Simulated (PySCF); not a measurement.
From results back to the method.

Compound: CH6FNSi.
Structure used (PBE0-D3(BJ)/def2-SVP), in Å, numbered top down from 1:
```
atom  x, y, z in Å
C1    -1.5994   -0.2965    0.0229
N2    -0.3291    0.2658   -0.3591
Si3    1.2029   -0.1696    0.2703
F4     2.2753    0.7622   -0.5177
H5    -2.2657    0.4367    0.5129
H6    -1.4515   -1.1162    0.7445
H7    -2.1475   -0.7294   -0.8332
H8    -0.3667    1.0212   -1.0330
H9     1.3566    0.1013    1.7314
H10    1.5490   -1.6004    0.0178
```

The closed-shell ground state was solved 7 times with PySCF (density fitting, gas phase), always in the pcSseg-2 basis (235 functions), with these functionals: BHandHLYP, HF, LC-wPBE, LDA, OPBE, PBE0 and wB97X-D.

| row | total energy (Eh) | HOMO (eV) | LUMO (eV) | dipole (D) |
| --- | --- | --- | --- | --- |
| P | -485.8317 | -5.57 | -0.58 | 2.03 |
| Q | -485.6469 | -6.98 | 0.02 | 2.13 |
| R | -485.8892 | -8.29 | 0.72 | 2.18 |
| S | -485.9211 | -8.87 | 1.79 | 2.15 |
| T | -483.3478 | -5.70 | -1.06 | 2.14 |
| U | -484.3592 | -10.36 | 2.49 | 2.22 |
| V | -485.7866 | -9.76 | 2.04 | 2.16 |

Question: Which functional belongs to which row?

Answer: P = OPBE, Q = PBE0, R = BHandHLYP, S = wB97X-D, T = LDA, U = HF, V = LC-wPBE. By rising HOMO–LUMO gap: LDA (LDA) 4.64 eV; OPBE (GGA) 4.99 eV; PBE0 (global hybrid, 25 % exact exchange) 7.00 eV; BHandHLYP (global hybrid, 50 % exact exchange) 9.01 eV; wB97X-D (range-separated hybrid) 10.66 eV; LC-wPBE (range-separated hybrid) 11.80 eV; HF (all exact exchange) 12.85 eV. Total energies of different functionals aren't bounds to one another; each is stationary for its own functional.

One conformer stands for the species.

wB97X-D is run here without its empirical dispersion term; that term would change no orbital, density or response property at a fixed geometry.

Wall-clock times with 10 atoms in the input: BHandHLYP/pcSseg-2 NMR shielding, 18 s; HF/pcSseg-2 NMR shielding, 21 s; wB97X-D/pcSseg-2 NMR shielding, 27 s; LC-wPBE/pcSseg-2 NMR shielding, 33 s; LDA/pcSseg-2 NMR shielding, 35 s; PBE0/pcSseg-2 NMR shielding, 37 s; OPBE/pcSseg-2 NMR shielding, 48 s. They ran on one thread (processor not recorded). The times give a sense of scale, and aren't a controlled comparison.
